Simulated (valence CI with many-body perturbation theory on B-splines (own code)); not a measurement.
**Run record, Lv⁴³⁺**

Level of theory: relativistic CI+MBPT: five valence electrons over a frozen Dirac-Fock core [Xe] 4f14, radial functions for each j: 7 s, 7 p, 8 d, 6 f, 4 g, 1 h, with the one-electron correlation potential Σ1 (screened to all orders), the two-electron term Σ2, the three-electron term Σ3, Breit, model QED; selected single and double excitations, second order for the rest, scaled by the run's own slope (own B-spline code, finite nucleus).

Command, and the settings that its task file holds:

```sh
python run_cv.py task.json out
```

```
atom Lv  Z=116  mass_number=293  rms_radius_fm=6.1226
core [Xe] 4f14
valence 5d5
avg = 1
basis = M
beyond = 1
breit = 1
cap = 32000
capref = 2200
cscale = 1
de = 0.0
dress = 0
eps = 2e-08
extrap = 1
h = 0.27
hh = 1
l2 = 3
lcore = 6
maxit = 60
n2 = 5
natural = 1
nlev = 190
nno = [4, 4, 5, 4, 3, 1]
nroot = 40
nsp = [3, 3, 3, 2, 1, 0]
pt2 = 1
qed = 1
rpa = 1
s1 = 1
s2 = 1
s3 = 1
screen = 1
tol = 2e-05
whole = 1
```

(1) Roughly how long does this run take on one core of Intel(R) Xeon(R) Processor @ 2.30GHz, and how much memory?

Log. The first blocks belong to the next ion, which gives the ionisation energy. Fields: 2J, parity (1 odd), roots, reference size, generating configurations, candidates as configurations/state functions, variational space P, stored matrix elements, Davidson steps; e2 is the range of second-order energies in hartree. The first line gives the box (bohr), its intervals, the orbitals and the steps of their self-consistent field. Window is the range of levels sought, series limit the energy at which the first omitted orbital would enter, core excitation an estimate of the first excitation out of the core, left out the lowest levels not solved, and shifts from estimates the range by which levels moved from their first estimate, all in cm⁻¹.

```
rmax 4.3 intervals 58 orbitals 59 references ['5d5', '5d4 5f', '5d4 6s', '5d4 6p', '5d3 5f2'] scf 4 t 1.6
2J=0 par=0 roots 2 ref 7 generators 4 cand 2416/4473 P 1208/2204 nnz 0 it 4
2J=0 par=0 roots 2 ref 7 generators 9 cand 7506/18659 P 1792/3496 nnz 2e+06 it 5
   second order: generators 13 cand 11924/30134 e2 -0.00003 -0.00001
reference levels 2164, estimated 385, window 2297140 1/cm; series limit 6842351, core excitation 1435713
2J=5 par=0 roots 11 ref 251 generators 15 cand 15281/462398 P 549/6377 nnz 7.8e+06 it 5
2J=5 par=0 roots 11 ref 251 generators 26 cand 27665/813769 P 2285/29532 nnz 1.3e+08 it 7
   second order: generators 46 cand 35959/1199000 e2 -0.00195 -0.00036
2J=7 par=0 roots 8 ref 268 generators 12 cand 15239/512233 P 468/6380 nnz 8.5e+06 it 4
2J=7 par=0 roots 8 ref 268 generators 21 cand 28996/963522 P 1931/28064 nnz 1.3e+08 it 6
   second order: generators 37 cand 39018/1426834 e2 -0.00201 -0.00056
2J=3 par=0 roots 8 ref 193 generators 12 cand 13577/316674 P 626/6396 nnz 7.9e+06 it 5
2J=3 par=0 roots 8 ref 193 generators 22 cand 29610/675326 P 2583/29349 nnz 1.3e+08 it 7
   second order: generators 36 cand 35598/897405 e2 -0.00084 -0.00023
2J=11 par=0 roots 4 ref 208 generators 8 cand 14748/448336 P 562/6396 nnz 8.3e+06 it 4
2J=11 par=0 roots 4 ref 208 generators 18 cand 28393/826719 P 2184/28357 nnz 1.2e+08 it 6
   second order: generators 34 cand 40243/1374430 e2 -0.00121 -0.00036
2J=9 par=0 roots 6 ref 253 generators 12 cand 15096/503398 P 516/6392 nnz 8.4e+06 it 5
2J=9 par=0 roots 6 ref 253 generators 20 cand 27435/878374 P 2143/28293 nnz 1.3e+08 it 8
   second order: generators 38 cand 38776/1426060 e2 -0.00141 -0.00048
2J=1 par=0 roots 5 ref 108 generators 12 cand 15621/190651 P 1152/6389 nnz 6.5e+06 it 5
2J=1 par=0 roots 5 ref 108 generators 20 cand 20799/253852 P 3630/23158 nnz 6.3e+07 it 6
   second order: generators 33 cand 28377/390599 e2 -0.00012 -0.00007
2J=13 par=0 roots 2 ref 156 generators 4 cand 9061/260036 P 715/6396 nnz 8.2e+06 it 4
2J=13 par=0 roots 2 ref 156 generators 12 cand 24882/590558 P 2674/28695 nnz 1.2e+08 it 6
   second order: generators 25 cand 35295/909483 e2 -0.00030 -0.00018
2J=5 par=1 roots 9 ref 100 generators 8 cand 9787/241666 P 412/6384 nnz 6.9e+06 it 8
2J=5 par=1 roots 9 ref 100 generators 18 cand 22755/934064 P 1817/31794 nnz 1.3e+08 it 9
   second order: generators 27 cand 30330/1199525 e2 -0.00169 -0.00044
2J=7 par=1 roots 10 ref 99 generators 8 cand 10531/342491 P 379/6392 nnz 7.2e+06 it 7
...
2J=13 par=1 roots 4 ref 34 generators 15 cand 22691/877558 P 2095/31403 nnz 1.3e+08 it 7
   second order: generators 26 cand 29605/1149353 e2 -0.00115 -0.00064
2J=1 par=1 roots 4 ref 48 generators 6 cand 7819/88072 P 869/6392 nnz 5.6e+06 it 8
2J=1 par=1 roots 4 ref 48 generators 16 cand 22748/371536 P 3217/31993 nnz 1.2e+08 it 9
   second order: generators 23 cand 27210/455039 e2 -0.00028 -0.00013
2J=15 par=1 roots 2 ref 17 generators 5 cand 6886/116378 P 564/6399 nnz 7.2e+06 it 5
2J=15 par=1 roots 2 ref 17 generators 9 cand 18862/599275 P 2212/30908 nnz 1.4e+08 it 6
   second order: generators 19 cand 26736/897518 e2 -0.00059 -0.00036
left out: unestimated 3299521, estimated 2542546, shifts from estimates -86 to 84
operators 5.2
```

The Davidson iterations converged.

No measured spectrum was set against this ion. As an estimate, large intervals hold to a few tenths of a per cent, small ones and those within an open d or f shell to about a per cent. Excitations out of the core, of the other parity, are not computed and may begin above about 142 eV (a cautious bound); beyond it only levels of the ground parity were kept, without lifetimes. The start configuration was taken from a lighter ion of the sequence.

```yaml
Valence_energy: -328.3353 hartree
Ionisation_energy: 1650.4 eV
Reference_configurations_for_the_orbitals: 5d5, 5d4 5f, 5d4 6s, 5d4 6p, 5d3 5f2
Radial_orbitals: 59
Box_radius: 4.283 bohr
Largest_variational_space: 31993
Lowest_levels: (5d3/2^4 5d5/2) J=5/2 0, (5d3/2^3 5d5/2^2) J=5/2 [a] 358140, (5d3/2^3 5d5/2^2) J=7/2 [a] 389540, (5d3/2^3 5d5/2^2) J=3/2 [a] 394200, (5d3/2^3 5d5/2^2) J=11/2 397720, (5d3/2^3 5d5/2^2) J=9/2 410400, (5d3/2^3 5d5/2^2) J=5/2 [b] 420380, (5d3/2^3 5d5/2^2) J=7/2 [b] 431350, (5d3/2^3 5d5/2^2) J=1/2 432720, (5d3/2^3 5d5/2^2) J=3/2 [b] 482610, (5d3/2^2 5d5/2^3) J=5/2 [a] 743900, (5d3/2^2 5d5/2^3) J=7/2 [a] 769890, (5d3/2^2 5d5/2^3) J=11/2 775120, (5d3/2^2 5d5/2^3) J=9/2 [a] 778480 cm⁻¹
```

Levels are named by their leading jj configuration (3d3/2^4 stands for four electrons in 3d with j = 3/2), which in mixed levels can hold well under half, so a name can repeat and another be missing. Letters in brackets count levels of one name in rising energy.

Answers

(1) 8.2 min on 1 thread of Intel(R) Xeon(R) Processor @ 2.30GHz, on a shared host, peak memory 1.3 GiB.
